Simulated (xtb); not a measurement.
B(CCH)(Me)(OMe) (C4H7BO), SMILES C#CB(C)OC. All values are semi-empirical tight-binding results from xtb (GFN2-xTB unless named), good for trends rather than for accurate numbers. The structure is a stationary point at GFN2-xTB. The structure was generated by enumeration, and PubChem lists no compound with its InChIKey, so it may never have been made. The values are those of a single conformer.

A frequency run showed that this geometry is not a minimum.

The orbital gap is 4.79 eV and the dipole moment comes out as 1.68 D. The static polarisability (D4 model) is 62.2 bohr³ and the solvation energy, GFN2-xTB/ALPB(water) is -1.6 kcal/mol. The solvation energy, GFN2-xTB/ALPB(dmf) is -6.8 kcal/mol.

Computed IR lines (harmonic; lines under 4 % of the strongest left out, lines within 3 cm⁻¹ merged):
ν (cm⁻¹): 675 (w), 862 (m), 1036 (m), 1112 (m), 1155 (m), 1328 (vs), 1387 (w), 1418 (w), 2218 (w), 2957 (w), 2963 (w), 2975 (w), 3019 (w), 3028 (w), 3036 (w) (against the strongest line: vs over 80 %, s over 45 %, m over 15 %, w over 4 %, vw less). 2 imaginary mode(s) remain.
